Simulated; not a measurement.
Cost and result up the ladder for B(TeMe2)H3 (C₂H₉BTe) (13 atoms). Charge 0, multiplicity 1. Geometry: B3LYP-D4/def2-SVP.

```xyz
13

B     1.8989    0.6300    0.1425
Te    0.3254   -0.8751   -0.6645
C    -1.1176    0.5710   -1.3761
C    -0.7148   -1.2385    1.1974
H    -1.1640    1.3830   -0.6395
H    -2.0950    0.0897   -1.5094
H    -0.7471    0.9559   -2.3353
H    -0.7993   -0.2786    1.7224
H    -1.7003   -1.6773    0.9956
H    -0.0998   -1.9336    1.7840
H     2.3653    1.0823   -0.8875
H     2.6452   -0.0959    0.7741
H     1.2032    1.3872    0.7961
```

The program on 4 threads of Arm Neoverse V2 on a shared host. Times are rough, and most runs start from the orbitals of an earlier one. ωB97M-V/def2-TZVP serves as the yardstick here, not as an exact answer. Differences are given only for rows in sets of like size (and for xTB, whose basis is part of the method), since another set adds its own error. Binding counts from free atoms at the same level (B doublet, Te triplet, C triplet, H doublet; other spins of the atoms weren't run), without zero-point energy or a counterpoise term.

In the def2 sets Te takes a core potential; there is no spin–orbit coupling. LC-ωPBE has ω = 0.4 bohr⁻¹. Correlated methods freeze 7 core orbitals; core or outer-core shells of Te are correlated, in sets that lack core-valence functions.

Correlated methods converge slowly with the basis.

| level | functions | wall time |
| --- | --- | --- |
| PBE-D4/def2-SVP | 113 | 0.9 s |
| PBE0-D4/def2-SVP | 113 | 1.1 s |
| PBE-D4/def2-TZVP | 197 | 1.6 s |
| LC-ωPBE/def2-TZVP | 197 | 2 s |
| PBE0-D4/def2-TZVP | 197 | 2.2 s |
| PBE-D4/def2-TZVPD | 251 | 2.5 s |
| BHLYP-D4/def2-TZVP | 197 | 3 s |
| r2SCAN-D4/def2-TZVP | 197 | 3.3 s |
| PBE0-D4/def2-TZVPD | 251 | 3.4 s |
| r2SCAN0-D4/def2-TZVP | 197 | 3.6 s |
| r2SCAN-D4/def2-TZVPD | 251 | 5 s |
| r2SCANh-D4/def2-TZVP (with forces) | 197 | 5 s |
| ωB97M-V/def2-TZVP | 197 | 7 s |
| CCSD(T)/def2-TZVP | 197 | 83 s |

Task: Estimate what each level gives for the binding energy per atom (eV).

Result: 
```
                             level  binding energy per atom (eV)  difference from ωB97M-V/def2-TZVP (eV)
                   PBE-D4/def2-SVP                          3.52                                       –
                  PBE0-D4/def2-SVP                          3.48                                       –
                  PBE-D4/def2-TZVP                          3.52                                    0.06
                 LC-ωPBE/def2-TZVP                          3.43                                   -0.03
                 PBE0-D4/def2-TZVP                          3.48                                    0.02
                 PBE-D4/def2-TZVPD                          3.52                                    0.06
                BHLYP-D4/def2-TZVP                          3.40                                   -0.06
               r2SCAN-D4/def2-TZVP                          3.48                                    0.02
                PBE0-D4/def2-TZVPD                          3.48                                    0.02
              r2SCAN0-D4/def2-TZVP                          3.44                                   -0.02
              r2SCAN-D4/def2-TZVPD                          3.48                                    0.02
r2SCANh-D4/def2-TZVP (with forces)                          3.46                                    0.00
                 ωB97M-V/def2-TZVP                          3.46                                    0.00
                 CCSD(T)/def2-TZVP                          3.35                                   -0.11
```
